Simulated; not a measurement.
Reactions of C2H8AlGa, SMILES `[CH3][AlH][CH2][GaH2]`.

Gas-phase electronic energies from the program, PBE0-D4/def2-TZVP geometries. CBS: MP2 limit from def2 TZ/QZ plus the TZ coupled-cluster correction, frozen cores. This one scheme is used for every species. Functionals use def2-TZVPP. Elements past krypton have def2 core potentials. For Ga, Ge, In, Se, Te outer-core shells are correlated without core-valence functions, which leaves a few kJ/mol of doubt a bond. Scalar relativity is left out up to krypton. One conformer a species, not always the lowest. Close contacts that the SMILES don't draw, and that count in the energies: Te···Al 2.86 Å in `[CH3][AlH][CH2][TeH]`; Ga···O 2.10 Å in `[CH3][Al]([OH])[Se][GaH2]`; Ga···O 2.24 Å in `O[SiH2][CH2][GaH2]`.

```csv
reaction,ωB97M-V (kJ/mol),CCSD(T)/CBS(def2) (kJ/mol)
`[CH3][AlH][CH2][GaH2]` + CH₃OH → `CO[CH2][GaH2]` + `[CH3][AlH2]`,122,130
`[CH3][AlH][CH2][GaH2]` + H₂Te → `[CH3][AlH][CH2][TeH]` + `[GaH3]`,28,25
`[CH3][AlH][CH2][GaH2]` + `[CH3][Al]([OH])[SeH]` → `[CH3][Al]([OH])[Se][GaH2]` + `[CH3][AlH][CH3]`,-141,-137
`[CH3][AlH][CH2][GaH2]` + `[NH2][In]([NH2])[OH]` → `C[O][In]([NH2])[NH2]` + `[AlH2][CH2][GaH2]`,107,109
`[CH3][AlH][CH2][GaH2]` + CH₃SH → `[CH3][AlH][S]C` + `[CH3][GaH2]`,-91,-90
`[CH3][AlH][CH2][GaH2]` + `O[SiH2][GeH3]` → `[CH3][AlH][GeH3]` + `O[SiH2][CH2][GaH2]`,-39,-36
```

Largest T1 diagnostic: 0.015, for `[NH2][In]([NH2])[OH]`.

Wall-clock times of runs on species here: PBE0-D4/def2-TZVP vibrational analysis (18 runs), 1.5 s to 7.2 min each. They ran on 2 to 4 threads of various AMD EPYC, Arm Neoverse and Intel Xeon processors (where recorded), plus one NVIDIA H100 GPU for 3 of the runs. Some shared hosts and GPUs; development build.
